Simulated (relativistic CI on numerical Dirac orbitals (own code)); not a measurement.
Electric-dipole transitions in Mc68+

Method of calculation: Dirac-Coulomb-Breit CI, KLI orbitals optimised for each configuration, a model potential for QED, unscaled Slater integrals (own radial code, finite nucleus).

CI space (outside the closed core [Ar] 3d10): 4s²4p⁶4d¹⁰4f, 4s²4p⁶4d⁹4f², 4s²4p⁵4d¹⁰4f², 4s²4p⁶4d¹⁰5s, 4s²4p⁶4d¹⁰5p, 4s²4p⁶4d⁹4f5s, 4s4p⁶4d¹⁰4f², 4s²4p⁶4d¹⁰5d, 4s²4p⁶4d⁹4f5p, 4s²4p⁶4d¹⁰5f, 4s²4p⁶4d¹⁰5g, 4s²4p⁵4d¹⁰4f5s, 4s²4p⁶4d¹⁰6s, 4s²4p⁶4d⁹4f5f, 4s²4p⁶4d¹⁰6p, 4s²4p⁶4d¹⁰6d, 4s²4p⁶4d¹⁰6f, 4s4p⁶4d¹⁰5s², 4s²4p⁶4d¹⁰7s, 4s²4p⁶4d¹⁰7d, 4s²4p⁶4d¹⁰8s, 4s4p⁶4d¹⁰4f5p. Double excitations out of closed p, d and f shells are left out; levels of such configurations are missing from the list, as are those of other unlisted configurations, and high levels can miss mixing partners.

| λ vac (Å) | Lower | Upper | A (s⁻¹) | E lower (Ry) | E upper (Ry) |
| --- | --- | --- | --- | --- | --- |
| 6.0471 | 4s²4p⁶4d¹⁰4f ²F°5/2 [1] | 4s²4p⁶4d¹⁰5g ²G7/2 [345] | 1.58e+14 | 0.000 | 150.694 |
| 6.1836 | 4s²4p⁶4d¹⁰4f ²F°7/2 [2] | 4s²4p⁶4d¹⁰5g ²G9/2 [348] | 1.60e+14 | 3.957 | 151.326 |
| 6.8405 | 4s²4p⁶4d¹⁰4f ²F°7/2 [2] | 4s²4p⁶4d⁹4f5p ²F7/2 [276] | 4.10e+13 | 3.957 | 137.173 |
| 6.8453 | 4s²4p⁶4d¹⁰4f ²F°5/2 [1] | 4s²4p⁶4d⁹4f5p ²F5/2 [246] | 2.93e+13 | 0.000 | 133.124 |
| 6.8524 | 4s²4p⁶4d¹⁰4f ²F°5/2 [1] | 4s²4p⁶4d⁹4f5p ⁴D5/2 [245] | 3.23e+13 | 0.000 | 132.986 |
| 6.8579 | 4s²4p⁶4d¹⁰4f ²F°7/2 [2] | 4s²4p⁶4d⁹4f5p ²D5/2 [270] | 3.94e+13 | 3.957 | 136.837 |
| 6.8605 | 4s²4p⁶4d¹⁰4f ²F°7/2 [2] | 4s²4p⁶4d⁹4f5p ²F7/2 [269] | 2.26e+13 | 3.957 | 136.785 |
| 6.8685 | 4s²4p⁶4d¹⁰4f ²F°5/2 [1] | 4s²4p⁶4d⁹4f5p ²G7/2 [242] | 5.45e+13 | 0.000 | 132.674 |
| 6.8768 | 4s²4p⁶4d¹⁰4f ²F°7/2 [2] | 4s²4p⁶4d⁹4f5p ²G9/2 [268] | 5.32e+13 | 3.957 | 136.471 |
| 7.8922 | 4s²4p⁶4d¹⁰4f ²F°5/2 [1] | 4s²4p⁶4d⁹4f5p ²F5/2 [225] | 2.02e+13 | 0.000 | 115.465 |
| 7.9086 | 4s²4p⁶4d¹⁰4f ²F°7/2 [2] | 4s²4p⁶4d⁹4f5p ²F7/2 [236] | 2.58e+13 | 3.957 | 119.182 |
| 7.9531 | 4s²4p⁶4d¹⁰4f ²F°7/2 [2] | 4s²4p⁶4d⁹4f5p ²G9/2 [231] | 1.40e+13 | 3.957 | 118.538 |
| 7.9604 | 4s²4p⁶4d¹⁰4f ²F°5/2 [1] | 4s²4p⁶4d⁹4f5p ²G7/2 [221] | 1.86e+13 | 0.000 | 114.476 |
| 19.371 | 4s²4p⁶4d¹⁰4f ²F°5/2 [1] | 4s²4p⁶4d⁹4f² ²F5/2 [85] | 8.18e+12 | 0.000 | 47.044 |
| 19.425 | 4s²4p⁶4d¹⁰4f ²F°5/2 [1] | 4s²4p⁶4d⁹4f² ²F5/2 [84] | 9.60e+12 | 0.000 | 46.911 |
| 19.497 | 4s²4p⁶4d¹⁰4f ²F°7/2 [2] | 4s²4p⁶4d⁹4f² ²D5/2 [101] | 1.53e+13 | 3.957 | 50.697 |
| 19.512 | 4s²4p⁶4d¹⁰4f ²F°5/2 [1] | 4s²4p⁶4d⁹4f² ²D3/2 [83] | 1.41e+13 | 0.000 | 46.702 |
| 19.601 | 4s²4p⁶4d¹⁰4f ²F°7/2 [2] | 4s²4p⁶4d⁹4f² ²F7/2 [100] | 1.65e+13 | 3.957 | 50.447 |
| 19.758 | 4s²4p⁶4d¹⁰4f ²F°7/2 [2] | 4s²4p⁶4d⁹4f² ²G9/2 [95] | 9.53e+12 | 3.957 | 50.080 |
| 19.955 | 4s²4p⁶4d¹⁰4f ²F°7/2 [2] | 4s²4p⁶4d⁹4f² ⁴F9/2 [94] | 2.20e+12 | 3.957 | 49.623 |
| 20.311 | 4s²4p⁶4d¹⁰4f ²F°5/2 [1] | 4s²4p⁶4d⁹4f² ²G7/2 [71] | 7.18e+12 | 0.000 | 44.866 |
| 22.362 | 4s²4p⁶4d⁹4f² ²L17/2 [23] | 4s²4p⁵4d¹⁰4f² ²K°15/2 [129] | 4.47e+12 | 34.070 | 74.822 |
| 22.408 | 4s²4p⁶4d⁹4f² ²K13/2 [6] | 4s²4p⁵4d¹⁰4f² ²I°11/2 [113] | 4.60e+12 | 29.848 | 70.515 |
| 22.423 | 4s²4p⁶4d⁹4f² ⁴K15/2 [16] | 4s²4p⁵4d¹⁰4f² ⁴I°13/2 [123] | 4.50e+12 | 33.465 | 74.105 |
| 22.462 | 4s²4p⁶4d⁹4f² ⁴I11/2 [8] | 4s²4p⁵4d¹⁰4f² ⁴H°9/2 [115] | 3.35e+12 | 30.244 | 70.814 |
| 22.471 | 4s²4p⁶4d⁹4f² ⁴H13/2 [21] | 4s²4p⁵4d¹⁰4f² ⁴G°11/2 [125] | 4.16e+12 | 33.845 | 74.398 |
| 24.663 | 4s²4p⁶4d¹⁰4f ²F°5/2 [1] | 4s²4p⁶4d⁹4f² ²G7/2 [46] | 3.58e+12 | 0.000 | 36.949 |
| 24.967 | 4s²4p⁶4d¹⁰4f ²F°7/2 [2] | 4s²4p⁶4d⁹4f² ²F7/2 [62] | 2.69e+12 | 3.957 | 40.456 |
| 25.190 | 4s²4p⁶4d¹⁰4f ²F°5/2 [1] | 4s²4p⁶4d⁹4f² ⁴G5/2 [44] | 2.14e+12 | 0.000 | 36.175 |
| 25.381 | 4s²4p⁶4d¹⁰4f ²F°7/2 [2] | 4s²4p⁶4d⁹4f² ²G9/2 [61] | 1.54e+12 | 3.957 | 39.861 |

Terms are leading LS components. Brackets give the number of a level in order of energy, since labels repeat. The list gives strong lines, with weight on those to low levels, without lines whose two gauges differ by over a factor of 2.5, among the lowest 400 of 647 levels, so that lines to higher ones, which can be the strongest, are missing. Levels whose partners in the same complex of configurations lie outside the list can be far off, and so can their lines. Rates are taken at the computed energies, electric ones in the length gauge.

At this charge energies of transitions that change n are usually good to better than 1 %, and those within a shell (Δn = 0) to a few per cent.

LS names give the leading component of a level, which can be under half, so a name can repeat, a term be missing and a line seem to break the LS rules.

Time and hardware: the run behind this took 3.4 s (wall time) on one thread of AMD EPYC 7R43 (Zen 3). The host was shared with other jobs.
